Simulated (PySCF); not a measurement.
C$_{9}$H$_{11}$, charge +1, singlet, geometry from GFN2-xTB (a state made from the parent by changing its charge), with bond 16-6 at 1.3 times its length; PySCF with TPSS/STO-3G.

Input for PySCF:
```python
from pyscf import gto, scf, dft

mol = gto.M(
    atom='''
C    -0.79934073    2.70015023   -0.40966888
C    -0.41640179    1.40659339   -0.21340944
C    -1.39458688    0.38299316    0.02756603
C    -1.01167587   -0.92325683    0.22600443
C    -1.99528289   -2.01170796    0.47846546
C     0.36250764   -1.22454049    0.18578823
C     1.36247301   -0.26172591   -0.04621793
C     2.79150871   -0.67792023   -0.07039299
C     0.97256782    1.04257523   -0.24385437
H    -1.83930093    2.99061929   -0.38994724
H    -0.07674694    3.48173590   -0.59204349
H    -2.43787190    0.66048195    0.04973633
H    -1.90960154   -2.78164773   -0.28684968
H    -3.01330568   -1.63493882    0.48191826
H    -1.79426237   -2.48581031    1.43798280
H     0.75788670   -2.56011973    0.38842335
H     2.95255257   -1.42686105   -0.84434928
H     3.44830619    0.16551947   -0.25897682
H     3.06789174   -1.13102363    0.88048321
H     1.70507933    1.81487052   -0.42529872
''',
    basis='sto-3g',
    charge=1,
    verbose=4,
)

mf = dft.RKS(mol)
mf.xc = 'tpss'
mf.init_guess = '1e'
mf = mf.newton()
mf.kernel()
mf.analyze()
```

What the program printed (banner, timings and long lists left out):

```
PySCF version 2.14.0

[INPUT] verbose = 4
[INPUT] num. atoms = 20
[INPUT] num. electrons = 64
[INPUT] charge = 1
[INPUT] spin (= nelec alpha-beta = 2S) = 0
[INPUT] symmetry False subgroup None
[INPUT] Mole.unit = angstrom
[INPUT] Symbol           X                Y                Z      unit          X                Y                Z       unit  Magmom
[...]
nuclear repulsion = 409.30676620191
number of shells = 38
number of NR pGTOs = 168
number of NR cGTOs = 56
basis = sto-3g
ecp = {}

******** <class 'pyscf.soscf.newton_ah.SecondOrderRKS'> ********
method = SecondOrderRKS
initial guess = 1e
damping factor = 0
level_shift factor = 0
DIIS = <class 'pyscf.scf.diis.CDIIS'>
diis_start_cycle = 1
diis_space = 8
diis_damp = 0
SCF conv_tol = 1e-09
SCF conv_tol_grad = None
SCF max_cycles = 50
direct_scf = True
direct_scf_tol = 1e-13
XC library pyscf.dft.libxc version 7.1.2
    S. Lehtola, C. Steigemann, M. J. T. Oliveira, and M. A. L. Marques,  SoftwareX 7, 1–5 (2018)
XC functionals = tpss
    J. Tao, J. P. Perdew, V. N. Staroverov, and G. E. Scuseria,  Phys. Rev. Lett. 91, 146401 (2003)
    J. P. Perdew, J. Tao, V. N. Staroverov, and G. E. Scuseria,  J. Chem. Phys. 120, 6898 (2004)
    J. Tao, J. P. Perdew, V. N. Staroverov, and G. E. Scuseria,  Phys. Rev. Lett. 91, 146401 (2003)
    J. P. Perdew, J. Tao, V. N. Staroverov, and G. E. Scuseria,  J. Chem. Phys. 120, 6898 (2004)
radial grids:
    Treutler-Ahlrichs [JCP 102, 346 (1995); DOI:10.1063/1.469408] (M4) radial grids

becke partition: Becke, JCP 88, 2547 (1988); DOI:10.1063/1.454033
pruning grids: <function nwchem_prune>
grids dens level: 3
symmetrized grids: False
atomic radii adjust function: <function treutler_atomic_radii_adjust>
small_rho_cutoff = 0
******** <class 'pyscf.dft.rks.RKS'> Newton solver flags ********
SCF tol = 1e-09
conv_tol_grad = None
max. SCF cycles = 50
direct_scf = True
direct_scf_tol = 1e-13
max_cycle_inner = 12
max_stepsize = 0.05
ah_start_tol = 1e+09
ah_level_shift = 0
ah_conv_tol = 1e-12
ah_lindep = 1e-14
ah_start_cycle = 1
ah_max_cycle = 40
ah_grad_trust_region = 2.5
kf_interval = 4
kf_trust_region = 5
canonicalization = True
Set conv_tol_grad to 3.16228e-05
Initial guess from hcore.
[...]
tot grids = 234952
[...]
Initial guess E= -279.610344830554  |g|= 4.85362
macro= 0  E= -287.733994177332  delta_E= -8.12365  |g|= 7.07657  3 KF 15 JK
macro= 1  E= -316.888864861331  delta_E= -29.1549  |g|= 8.69565  3 KF 15 JK
macro= 2  E= -334.054622759682  delta_E= -17.1658  |g|= 6.22567  3 KF 15 JK
macro= 3  E= -341.148809465634  delta_E= -7.09419  |g|= 3.40191  3 KF 15 JK
macro= 4  E= -344.151958725591  delta_E= -3.00315  |g|= 1.17896  3 KF 15 JK
macro= 5  E= -344.87354914535  delta_E= -0.72159  |g|= 0.806873  3 KF 15 JK
macro= 6  E= -345.194920210861  delta_E= -0.321371  |g|= 0.111895  3 KF 12 JK
macro= 7  E= -345.203512849711  delta_E= -0.00859264  |g|= 0.000723375  5 KF 18 JK
macro= 8  E= -345.203512906209  delta_E= -5.64984e-08  |g|= 3.7256e-05  2 KF 8 JK
macro= 9  E= -345.203512906211  delta_E= -1.47793e-12  |g|= 1.20383e-05  1 KF 2 JK
Canonicalize SCF orbitals
macro X = 10  E=-345.203512906211  |g|= 1.20383e-05  total 30 KF 141 JK
converged SCF energy = -345.203512906211
**** SCF Summaries ****
Total Energy =                        -345.203512906210619
Nuclear Repulsion Energy =             409.306766201910193
One-electron Energy =                -1263.650983578851992
Two-electron Energy =                  509.140704470731123
Two-electron Coulomb Energy =          561.709674902351026
DFT Exchange-Correlation Energy =      -52.568970431619910
HOMO-LUMO gap [eV] =                    17.901801244220270
**** MO energy ****
[...]
 ** Mulliken pop on meta-lowdin orthogonal AOs  **
 ** Mulliken pop  **
 ** Mulliken atomic charges  **
charge of    0C =      0.09082
charge of    1C =      0.02365
charge of    2C =      0.02788
charge of    3C =      0.03852
charge of    4C =     -0.12640
charge of    5C =      0.08424
charge of    6C =      0.03852
charge of    7C =     -0.12640
charge of    8C =      0.02788
charge of    9H =      0.10432
charge of   10H =      0.10432
charge of   11H =      0.08577
charge of   12H =      0.07750
charge of   13H =      0.06978
charge of   14H =      0.07749
charge of   15H =      0.09157
charge of   16H =      0.07749
charge of   17H =      0.06978
charge of   18H =      0.07749
charge of   19H =      0.08576

WARN: System has nonzero charge 1; the dipole moment is origin-dependent.
Location of origin: [0. 0. 0.]

Dipole moment(X, Y, Z, Debye): -0.66894,  2.25953, -0.34284
```
